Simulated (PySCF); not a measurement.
# [Cr(F)3] (charge 0, multiplicity 4)

All values below come from PySCF with B3LYP-D3(BJ)/def2-TZVP // TPSS-D3(BJ)/def2-SVP.

| Quantity | Result |
|---|---|
| highest occupied spin orbital | -8.71 eV |
| dipole moment | 0.17 D (Cr lies slightly out of the F₃ plane in this geometry; zero by symmetry for the trigonal planar molecule) |
| mean distance from the central atom to its bonded neighbours | 1.717 Å |
| coordination number | 3 |
| charge on the central atom (Mulliken) | 1.45 e |
| charge on the central atom (meta-Löwdin) | 1.50 e |
| spin population on the central atom (Mulliken) | 3.00 |
| total energy | -1344.2981 Ha |
| cost | roughly 2.5 core-minutes |

```xyz
4

Cr     0.1782    -0.1205     0.2092
F      1.5238    -0.8491    -0.5700
F     -1.3527    -0.0971    -0.5678
F      0.3477     0.5042     1.7996
```
Charge 0, spin multiplicity 4.
